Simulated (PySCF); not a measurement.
PySCF job for FeCl3, SMILES [Cl][Fe]([Cl])[Cl] (connectivity only; charge and spin as stated), neutral, multiplicity 6, B3LYP/def2-TZVPD. Geometry: B3LYP-D3(BJ)/def2-SVP. The multiplicity is an assumed one; other spin states were not compared. The isomer is the one that the SMILES or the coordinates give; other isomers of the formula were not compared.

```python
import numpy as np
from pyscf import gto, scf, dft, lo
from pyscf.data import radii
from pyscf.prop.polarizability import uks as pol

mol = gto.M(
    atom='''
    Fe    0.00000000   -0.00000000    0.00000000
    Cl    2.15063429   -0.00000000   -0.00000000
    Cl   -1.07531714   -1.86250393   -0.00000000
    Cl   -1.07531715    1.86250393    0.00000000
    ''',
    basis='def2-TZVPD',
    charge=0,
    spin=5,
    max_memory=1600,
    verbose=4,
)
mf = dft.UKS(mol, xc='b3lyp').density_fit(auxbasis='def2-universal-jkfit')
mf.grids.level = 3
mf.conv_tol = 1e-10
mf.max_cycle = 100
mf.kernel()
fine, coarse = mf.grids, dft.Grids(mol).set(level=1).build(with_non0tab=True)
for _ in range(3):  # follow internal instabilities
    mf.grids = coarse
    mo, _, stable, _ = mf.stability(return_status=True, nroots=4)
    mf.grids = fine
    if stable:
        break
    mf.kernel(mf.make_rdm1(mo, mf.mo_occ))
mf.analyze()

# [left out here: the lines that compute and print the populations, bond orders and multipoles]
```

It prints:

```
PySCF version 2.14.0

[INPUT] verbose = 4
[INPUT] num. atoms = 4
[INPUT] num. electrons = 77
[INPUT] charge = 0
[INPUT] spin (= nelec alpha-beta = 2S) = 5
[INPUT] symmetry False subgroup None
[INPUT] Mole.unit = angstrom
[INPUT] Symbol           X                Y                Z      unit          X                Y                Z       unit  Magmom
[INPUT]  1 Fe     0.000000000000   0.000000000000   0.000000000000 AA    0.000000000000   0.000000000000   0.000000000000 Bohr   0.0
[INPUT]  2 Cl     2.150634290000   0.000000000000   0.000000000000 AA    4.064109802198   0.000000000000   0.000000000000 Bohr   0.0
[INPUT]  3 Cl    -1.075317140000  -1.862503930000   0.000000000000 AA   -2.032054891651  -3.519622333626   0.000000000000 Bohr   0.0
[INPUT]  4 Cl    -1.075317150000   1.862503930000   0.000000000000 AA   -2.032054910548   3.519622333626   0.000000000000 Bohr   0.0

nuclear repulsion = 449.437336092688
number of shells = 64
number of NR pGTOs = 311
number of NR cGTOs = 186
basis = def2-TZVPD
ecp = {}


[settings echo left out]
init E= -2643.4627663296

WARN: alpha nocc = 41  HOMO 0.0545646354211327 >= LUMO 0.0545662761373409

  beta  nocc = 36  HOMO = -0.349121426581297  LUMO = -0.00735249866546512

WARN: HOMO 0.0545646354211327 >= LUMO -0.00735249866546512

cycle= 1 E= -2628.69813621081  delta_E= 14.8  |g|= 4.63  |ddm|=   25
  alpha nocc = 41  HOMO = -1.26083816450581  LUMO = -0.920474921920356
  beta  nocc = 36  HOMO = -1.67142562610526  LUMO = -1.57841138856526

WARN: HOMO -1.26083816450581 >= LUMO -1.57841138856526

cycle= 2 E= -2543.91271526951  delta_E= 84.8  |g|= 16.2  |ddm|= 28.2
  alpha nocc = 41  HOMO = -0.848931698914743  LUMO = -0.795148437744668
  beta  nocc = 36  HOMO = -1.16534144386497  LUMO = -0.931267838762662

WARN: HOMO -0.848931698914743 >= LUMO -0.931267838762662

cycle= 3 E= -2589.51532214953  delta_E= -45.6  |g|= 13.4  |ddm|= 7.71
  alpha nocc = 41  HOMO = -0.786318051063188  LUMO = -0.754898718460999
[...]
spin_pop of  2 Cl 4f+3     -0.00004
spin_pop of  3 Cl 1s       -0.00000
spin_pop of  3 Cl 2s       -0.00000
spin_pop of  3 Cl 3s        0.00585
spin_pop of  3 Cl 4s        0.00079
spin_pop of  3 Cl 5s        0.00014
spin_pop of  3 Cl 6s        0.00017
spin_pop of  3 Cl 2px       0.00000
spin_pop of  3 Cl 2py       0.00000
spin_pop of  3 Cl 2pz       0.00001
spin_pop of  3 Cl 3px       0.09429
spin_pop of  3 Cl 3py       0.10698
spin_pop of  3 Cl 3pz       0.14038
spin_pop of  3 Cl 4px       0.00006
spin_pop of  3 Cl 4py       0.00014
spin_pop of  3 Cl 4pz       0.00010
spin_pop of  3 Cl 5px       0.00011
spin_pop of  3 Cl 5py       0.00032
spin_pop of  3 Cl 5pz      -0.00002
spin_pop of  3 Cl 6px       0.00006
spin_pop of  3 Cl 6py       0.00014
spin_pop of  3 Cl 6pz       0.00004
spin_pop of  3 Cl 7px       0.00002
spin_pop of  3 Cl 7py       0.00003
spin_pop of  3 Cl 7pz       0.00001
spin_pop of  3 Cl 3dxy     -0.00113
spin_pop of  3 Cl 3dyz     -0.00133
spin_pop of  3 Cl 3dz^2    -0.00036
spin_pop of  3 Cl 3dxz     -0.00047
spin_pop of  3 Cl 3dx2-y2   -0.00105
spin_pop of  3 Cl 4dxy      0.00014
spin_pop of  3 Cl 4dyz     -0.00008
spin_pop of  3 Cl 4dz^2     0.00007
spin_pop of  3 Cl 4dxz     -0.00000
spin_pop of  3 Cl 4dx2-y2   -0.00003
spin_pop of  3 Cl 5dxy      0.00010
spin_pop of  3 Cl 5dyz     -0.00003
spin_pop of  3 Cl 5dz^2     0.00012
spin_pop of  3 Cl 5dxz      0.00002
spin_pop of  3 Cl 5dx2-y2    0.00005
spin_pop of  3 Cl 4f-3     -0.00004
spin_pop of  3 Cl 4f-2     -0.00003
spin_pop of  3 Cl 4f-1     -0.00002
spin_pop of  3 Cl 4f+0     -0.00003
spin_pop of  3 Cl 4f+1     -0.00001
spin_pop of  3 Cl 4f+2     -0.00001
spin_pop of  3 Cl 4f+3     -0.00004
 ** Mulliken Spin Density (per atom)  **
spin density of  0 Fe =      3.96366
spin density of  1 Cl =      0.34545
spin density of  2 Cl =      0.34545
spin density of  3 Cl =      0.34544
 ** Mulliken pop alpha/beta on meta-lowdin orthogonal AOs **
 ** Mulliken pop       alpha | beta **
pop of  0 Fe 1s        1.00000 | 1.00000
pop of  0 Fe 2s        0.99989 | 0.99991
pop of  0 Fe 3s        0.99990 | 0.99970
pop of  0 Fe 4s        0.24014 | 0.18520
pop of  0 Fe 5s        0.00768 | 0.00540
pop of  0 Fe 6s        0.00294 | 0.00176
pop of  0 Fe 2px       0.99998 | 0.99999
pop of  0 Fe 2py       0.99998 | 0.99999
pop of  0 Fe 2pz       0.99998 | 0.99999
pop of  0 Fe 3px       0.99992 | 0.99994
pop of  0 Fe 3py       0.99992 | 0.99994
pop of  0 Fe 3pz       0.99994 | 0.99999
pop of  0 Fe 4px       0.00650 | 0.00516
pop of  0 Fe 4py       0.00650 | 0.00516
pop of  0 Fe 4pz       0.00792 | 0.00885
pop of  0 Fe 5px       0.00282 | 0.00188
pop of  0 Fe 5py       0.00282 | 0.00188
pop of  0 Fe 5pz       0.00091 | 0.00051
pop of  0 Fe 6px       0.00021 | 0.00025
pop of  0 Fe 6py       0.00021 | 0.00025
pop of  0 Fe 6pz       0.00121 | 0.00109
pop of  0 Fe 3dxy      0.99508 | 0.29595
pop of  0 Fe 3dyz      0.99655 | 0.20481
pop of  0 Fe 3dz^2     0.98776 | 0.07110
pop of  0 Fe 3dxz      0.99655 | 0.20481
pop of  0 Fe 3dx2-y2    0.99508 | 0.29595
pop of  0 Fe 4dxy      0.00190 | 0.00192
pop of  0 Fe 4dyz      0.00286 | 0.00193
pop of  0 Fe 4dz^2     0.00212 | 0.00011
pop of  0 Fe 4dxz      0.00286 | 0.00193
pop of  0 Fe 4dx2-y2    0.00190 | 0.00192
pop of  0 Fe 5dxy      0.00010 | 0.00039
pop of  0 Fe 5dyz      0.00002 | 0.00001
pop of  0 Fe 5dz^2     0.00006 | 0.00004
pop of  0 Fe 5dxz      0.00002 | 0.00001
pop of  0 Fe 5dx2-y2    0.00010 | 0.00039
pop of  0 Fe 6dxy      0.00067 | 0.00070
pop of  0 Fe 6dyz      0.00015 | 0.00043
pop of  0 Fe 6dz^2     0.00011 | 0.00001
pop of  0 Fe 6dxz      0.00015 | 0.00043
pop of  0 Fe 6dx2-y2    0.00067 | 0.00070
pop of  0 Fe 4f-3      0.00003 | 0.00004
pop of  0 Fe 4f-2      0.00001 | 0.00001
pop of  0 Fe 4f-1      0.00001 | 0.00001
pop of  0 Fe 4f+0      0.00001 | 0.00001
pop of  0 Fe 4f+1      0.00001 | 0.00001
pop of  0 Fe 4f+2      0.00001 | 0.00001
pop of  0 Fe 4f+3      0.00003 | 0.00004
pop of  1 Cl 1s        0.99999 | 0.99999
pop of  1 Cl 2s        0.99984 | 0.99984
pop of  1 Cl 3s        0.97173 | 0.96589
pop of  1 Cl 4s        0.00154 | 0.00075
pop of  1 Cl 5s        0.00040 | 0.00025
pop of  1 Cl 6s        0.00027 | 0.00011
pop of  1 Cl 2px       0.99996 | 0.99995
pop of  1 Cl 2py       0.99996 | 0.99996
pop of  1 Cl 2pz       0.99996 | 0.99995
pop of  1 Cl 3px       0.93286 | 0.81953
pop of  1 Cl 3py       0.99693 | 0.90898
pop of  1 Cl 3pz       0.99287 | 0.85249
pop of  1 Cl 4px       0.00050 | 0.00032
pop of  1 Cl 4py       0.00048 | 0.00046
pop of  1 Cl 4pz       0.00089 | 0.00080
pop of  1 Cl 5px       0.00090 | 0.00049
pop of  1 Cl 5py       0.00004 | 0.00003
pop of  1 Cl 5pz       0.00006 | 0.00008
pop of  1 Cl 6px       0.00051 | 0.00033
pop of  1 Cl 6py       0.00013 | 0.00011
pop of  1 Cl 6pz       0.00012 | 0.00008
pop of  1 Cl 7px       0.00014 | 0.00010
pop of  1 Cl 7py       0.00002 | 0.00001
pop of  1 Cl 7pz       0.00002 | 0.00001
pop of  1 Cl 3dxy      0.00161 | 0.00262
pop of  1 Cl 3dyz      0.00000 | 0.00004
pop of  1 Cl 3dz^2     0.00107 | 0.00143
pop of  1 Cl 3dxz      0.00156 | 0.00331
pop of  1 Cl 3dx2-y2    0.00356 | 0.00473
pop of  1 Cl 4dxy      0.00056 | 0.00067
pop of  1 Cl 4dyz      0.00005 | 0.00001
pop of  1 Cl 4dz^2     0.00020 | 0.00013
pop of  1 Cl 4dxz      0.00085 | 0.00097
pop of  1 Cl 4dx2-y2    0.00070 | 0.00048
pop of  1 Cl 5dxy      0.00030 | 0.00027
pop of  1 Cl 5dyz      0.00006 | 0.00002
pop of  1 Cl 5dz^2     0.00015 | 0.00003
pop of  1 Cl 5dxz      0.00043 | 0.00048
pop of  1 Cl 5dx2-y2    0.00028 | 0.00016
pop of  1 Cl 4f-3      0.00009 | 0.00013
pop of  1 Cl 4f-2      0.00000 | 0.00000
pop of  1 Cl 4f-1      0.00000 | 0.00001
pop of  1 Cl 4f+0      0.00002 | 0.00005
pop of  1 Cl 4f+1      0.00008 | 0.00011
pop of  1 Cl 4f+2      0.00006 | 0.00010
pop of  1 Cl 4f+3      0.00019 | 0.00022
pop of  2 Cl 1s        0.99999 | 0.99999
pop of  2 Cl 2s        0.99984 | 0.99984
pop of  2 Cl 3s        0.97173 | 0.96589
pop of  2 Cl 4s        0.00154 | 0.00075
pop of  2 Cl 5s        0.00040 | 0.00025
pop of  2 Cl 6s        0.00027 | 0.00011
pop of  2 Cl 2px       0.99996 | 0.99996
pop of  2 Cl 2py       0.99996 | 0.99995
pop of  2 Cl 2pz       0.99996 | 0.99995
pop of  2 Cl 3px       0.98091 | 0.88662
pop of  2 Cl 3py       0.94888 | 0.84189
pop of  2 Cl 3pz       0.99287 | 0.85249
pop of  2 Cl 4px       0.00049 | 0.00043
pop of  2 Cl 4py       0.00050 | 0.00036
pop of  2 Cl 4pz       0.00089 | 0.00080
pop of  2 Cl 5px       0.00026 | 0.00014
pop of  2 Cl 5py       0.00069 | 0.00037
pop of  2 Cl 5pz       0.00006 | 0.00008
pop of  2 Cl 6px       0.00023 | 0.00017
pop of  2 Cl 6py       0.00042 | 0.00028
pop of  2 Cl 6pz       0.00012 | 0.00008
pop of  2 Cl 7px       0.00005 | 0.00003
pop of  2 Cl 7py       0.00011 | 0.00008
pop of  2 Cl 7pz       0.00002 | 0.00001
pop of  2 Cl 3dxy      0.00307 | 0.00421
pop of  2 Cl 3dyz      0.00117 | 0.00250
pop of  2 Cl 3dz^2     0.00107 | 0.00143
pop of  2 Cl 3dxz      0.00039 | 0.00086
pop of  2 Cl 3dx2-y2    0.00210 | 0.00315
pop of  2 Cl 4dxy      0.00066 | 0.00053
pop of  2 Cl 4dyz      0.00065 | 0.00073
pop of  2 Cl 4dz^2     0.00020 | 0.00013
pop of  2 Cl 4dxz      0.00025 | 0.00025
pop of  2 Cl 4dx2-y2    0.00059 | 0.00062
pop of  2 Cl 5dxy      0.00028 | 0.00019
pop of  2 Cl 5dyz      0.00034 | 0.00037
pop of  2 Cl 5dz^2     0.00015 | 0.00003
pop of  2 Cl 5dxz      0.00015 | 0.00013
pop of  2 Cl 5dx2-y2    0.00029 | 0.00024
pop of  2 Cl 4f-3      0.00009 | 0.00013
pop of  2 Cl 4f-2      0.00004 | 0.00008
pop of  2 Cl 4f-1      0.00006 | 0.00008
pop of  2 Cl 4f+0      0.00002 | 0.00005
pop of  2 Cl 4f+1      0.00002 | 0.00003
pop of  2 Cl 4f+2      0.00002 | 0.00003
pop of  2 Cl 4f+3      0.00019 | 0.00022
pop of  3 Cl 1s        0.99999 | 0.99999
pop of  3 Cl 2s        0.99984 | 0.99984
pop of  3 Cl 3s        0.97173 | 0.96589
pop of  3 Cl 4s        0.00154 | 0.00075
pop of  3 Cl 5s        0.00040 | 0.00025
pop of  3 Cl 6s        0.00027 | 0.00011
pop of  3 Cl 2px       0.99996 | 0.99996
pop of  3 Cl 2py       0.99996 | 0.99995
pop of  3 Cl 2pz       0.99996 | 0.99995
pop of  3 Cl 3px       0.98091 | 0.88662
pop of  3 Cl 3py       0.94888 | 0.84189
pop of  3 Cl 3pz       0.99287 | 0.85249
pop of  3 Cl 4px       0.00049 | 0.00043
pop of  3 Cl 4py       0.00050 | 0.00036
pop of  3 Cl 4pz       0.00089 | 0.00080
pop of  3 Cl 5px       0.00026 | 0.00014
pop of  3 Cl 5py       0.00069 | 0.00037
pop of  3 Cl 5pz       0.00006 | 0.00008
pop of  3 Cl 6px       0.00023 | 0.00017
pop of  3 Cl 6py       0.00042 | 0.00028
pop of  3 Cl 6pz       0.00012 | 0.00008
pop of  3 Cl 7px       0.00005 | 0.00003
pop of  3 Cl 7py       0.00011 | 0.00008
pop of  3 Cl 7pz       0.00002 | 0.00001
pop of  3 Cl 3dxy      0.00307 | 0.00421
pop of  3 Cl 3dyz      0.00117 | 0.00250
pop of  3 Cl 3dz^2     0.00107 | 0.00143
pop of  3 Cl 3dxz      0.00039 | 0.00086
pop of  3 Cl 3dx2-y2    0.00210 | 0.00315
pop of  3 Cl 4dxy      0.00066 | 0.00053
pop of  3 Cl 4dyz      0.00065 | 0.00073
pop of  3 Cl 4dz^2     0.00020 | 0.00013
pop of  3 Cl 4dxz      0.00025 | 0.00025
pop of  3 Cl 4dx2-y2    0.00059 | 0.00062
pop of  3 Cl 5dxy      0.00028 | 0.00019
pop of  3 Cl 5dyz      0.00034 | 0.00037
pop of  3 Cl 5dz^2     0.00015 | 0.00003
pop of  3 Cl 5dxz      0.00015 | 0.00013
pop of  3 Cl 5dx2-y2    0.00029 | 0.00024
pop of  3 Cl 4f-3      0.00009 | 0.00013
pop of  3 Cl 4f-2      0.00004 | 0.00008
pop of  3 Cl 4f-1      0.00006 | 0.00008
pop of  3 Cl 4f+0      0.00002 | 0.00005
pop of  3 Cl 4f+1      0.00002 | 0.00003
pop of  3 Cl 4f+2      0.00002 | 0.00003
pop of  3 Cl 4f+3      0.00019 | 0.00022
In total            41.00000 | 36.00000
 [note: PySCF takes these on meta-Lowdin orbitals]
 ** Mulliken atomic charges   ( Nelec_alpha | Nelec_beta ) **
charge of  0Fe =      1.43532  (    14.26417     10.30051 )
charge of  1Cl =     -0.47844  (     8.91194      8.56649 )
charge of  2Cl =     -0.47844  (     8.91194      8.56650 )
charge of  3Cl =     -0.47844  (     8.91194      8.56650 )
Dipole moment(X, Y, Z, Debye):  0.00000, -0.00004,  0.00000
Mulliken charges [ 0.5507 -0.1835 -0.1836 -0.1836] spin [4.0782 0.3073 0.3073 0.3073]
lowdin charges [-0.0501  0.0167  0.0167  0.0167] spin [3.981  0.3397 0.3397 0.3396]
meta_lowdin charges [ 1.4353 -0.4784 -0.4784 -0.4784] spin [3.9637 0.3454 0.3454 0.3454]
bond order Fe1-Cl2: Mayer 1.200, Wiberg (Lowdin) 1.804
bond order Fe1-Cl3: Mayer 1.200, Wiberg (Lowdin) 1.804
bond order Cl2-Cl3: Mayer -0.012, Wiberg (Lowdin) 0.210
bond order Fe1-Cl4: Mayer 1.200, Wiberg (Lowdin) 1.804
bond order Cl2-Cl4: Mayer -0.012, Wiberg (Lowdin) 0.210
bond order Cl3-Cl4: Mayer -0.012, Wiberg (Lowdin) 0.210
dipole / D [ 0. -0.  0.] traceless quadrupole (Buckingham) / D A [[-3.2966e+00  1.0000e-04 -0.0000e+00]
 [ 1.0000e-04 -3.2969e+00 -0.0000e+00]
 [-0.0000e+00 -0.0000e+00  6.5935e+00]]
ESP charges [ 0.5638 -0.1863 -0.1887 -0.1887]
Isotropic polarizability 83.784360989
Polarizability anisotropy 47.7148641882
```

The calculation finished and met its thresholds.

Cost: very roughly 8 core-minutes.
